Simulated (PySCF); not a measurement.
# Core-level binding energies of `COC1=C(F)[C@@H]1F`

Species: C₄H₄F₂O.
Atom-mapped SMILES: `[CH3:1][O:2][C:3]1=[C:4]([F:5])[C@@H:6]1[F:7]`

Computed, not measured: delta-SCF UKS SCAN, pcX-2 on the ionised atom, pcseg-1 elsewhere, spin-free X2C (PySCF). Vertical ΔSCF values, vacuum level as zero.

Q: Give the core binding energies atom by atom.

A: 
```
atom(s)                 bonded to  level  binding energy (eV)  above the level's lowest (eV)  count
     F5                         C   F 1s               693.53                          +1.57      1
     F7                         C   F 1s               691.96                           0.00      1
     O2                       2 C   O 1s               539.96                           0.00      1
     C6              F, 2 C and H   C 1s               293.70                          +0.75      1
     C4  F, C (double bond) and C   C 1s               293.11                          +0.16      1
     C1                 O and 3 H   C 1s               293.07                          +0.12      1
     C3  O, C (double bond) and C   C 1s               292.95                           0.00      1
```

Lowest listed C 1s: C3, bonded to O, C (double bond) and C. Highest, 0.75 eV above it: C6, bonded to F, 2 C and H. The widest gap between neighbouring values is 0.59 eV, between 293.11 and 293.70 eV. The values 293.07 and 293.11 eV lie too close for their order to be trusted.

Lowest listed F 1s: F7, bonded to C. Highest, 1.57 eV above it: F5, bonded to C. Summing the Pauling electronegativity differences to the bonded atoms, each weighted by its formal bond order, gives -1.43 for the lowest site and -1.43 for the highest; the sum is the same at every site.

Q: What is the longest wavelength that can ionise C 1s of C6 vertically?

A: λ = hc/E = 12398.42 eV Å / 293.70 eV = 42.215 Å.

Q: Give the binding energy of C 1s of C6 in hartree and in kJ/mol.

A: 293.70 eV = 10.7933 Eh = 28338 kJ/mol.

One conformer (not necessarily the lowest) at the GFN2-xTB geometry, without solvent, vibrations or thermal averaging.

Hardware: x86-64 server, one thread, on a shared host. Cost: 74 s of wall time.

The values belong to the conformer `[CH3:1][O:2][C:3]1=[C:4]([F:5])[C@@H:6]1[F:7]`: C1–O2–C3–C4 -179°.
